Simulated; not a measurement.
All-electron atom: Ni in [Ar] 3d(up 4.5, down 3.5) 4s2 (fractional occupations, a model configuration). Method: scalar-relativistic Kohn-Sham, PBE, spin-polarised, spherical densities, finite nucleus; Fermi nuclear charge, rms radius 3.7757 fm; computed with a radial shooting solver on a logarithmic mesh with Libxc functionals.

Unscreened Slater integrals over Kohn-Sham orbitals (eV). They are taken over the spin-up orbitals.

\begin{tabular}{lr}
integral & value \\ \hline
F0(4s,4s) & 8.8437 \\
F0(4s,3d) & 11.363 \\
G2(4s,3d) & 1.3061 \\
F0(4s,3p) & 11.620 \\
G1(4s,3p) & 0.57162 \\
F0(3d,3d) & 25.641 \\
F2(3d,3d) & 11.564 \\
F4(3d,3d) & 7.1411 \\
F0(3d,3p) & 28.263 \\
F2(3d,3p) & 13.124 \\
G1(3d,3p) & 16.227 \\
G3(3d,3p) & 9.7904 \\
F0(3p,3p) & 31.648 \\
F2(3p,3p) & 15.789 \\
\end{tabular}

Derived for the open shells (J is the average intra-shell exchange parameter used in DFT+U). 3d: Racah B = F2/49 - 5 F4/441 = 0.1550 eV, C = 35 F4/441 = 0.5668 eV, C/B = 3.66, F4/F2 = 0.618, J = (F2 + F4)/14 = 1.336 eV.

Run time: the calculation behind this took 0.19 s of wall time on one thread (processor not recorded).
